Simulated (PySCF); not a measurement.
# Ionisation energy along the 17-electron series

Calculated with PySCF 2.14 and a two-component X2C-1e Hamiltonian (Gaussian nucleus, no Breit or QED terms), each ion in its own even-tempered basis scaled to its charge; GMP2 freezes 1s2 and drops the highest virtual spinors. Values in eV. NIST values: (m) measured, (s) semi-empirical, (t) theoretical.

```
  ion  configuration  GHF (spin-free)  GMP2 (spin-free)  GHF (screened spin-orbit)  GMP2 (screened spin-orbit)             NIST
Np⁷⁶⁺   [Ne] 3s2 3p5          10425.2           10426.7                    10137.0                     10138.4  10130 ± 110 (t)
Am⁷⁸⁺   [Ne] 3s2 3p5          10979.5           10980.9                    10661.4                     10662.8  10650 ± 120 (t)
```

Fill in the row of Pu⁷⁷⁺.

configuration: [Ne] 3s2 3p5; GHF (spin-free): 10700.3; GMP2 (spin-free): 10701.7; GHF (screened spin-orbit): 10397.5; GMP2 (screened spin-orbit): 10398.7; NIST: 10390 ± 120 (t).
